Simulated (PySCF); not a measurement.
## Trend along the halogens: MK molecules

PBE0 with double-zeta basis sets in PySCF, for the lowest determinant that a PBE0 search found; no spin–orbit coupling. De refers to high-spin ground-configuration atoms. A positive dipole means M(−)K(+).

```csv
M,basis,state (unpaired electrons),Re (Å),ωe (cm⁻¹),De (eV),μ (D)
F,x2c-SVPall,singlet (closed shell),2.138,493,4.43,7.76
Cl,def2-SVP,singlet (closed shell),2.655,297,4.07,9.60
Br,x2c-SVPall,singlet (closed shell),2.824,225,3.75,10.17
I,def2-SVP,singlet (closed shell),3.071,184,3.38,11.10
At,def2-SVP,singlet (closed shell),3.157,168,3.13,11.01
```

**Question.** By what factor does the bond length vary along the series?

**Answer.** At PBE0 it runs from 2.138 Å (KF) to 3.157 Å (KAt), a factor of 1.48.

The rows differ in basis set, which adds steps of its own.

Down a group the atoms grow and get heavier, so bonds lengthen and wavenumbers fall; this series shows no clear exception.

Spin–orbit coupling is left out, which matters for elements this heavy, above all for dissociation energies.
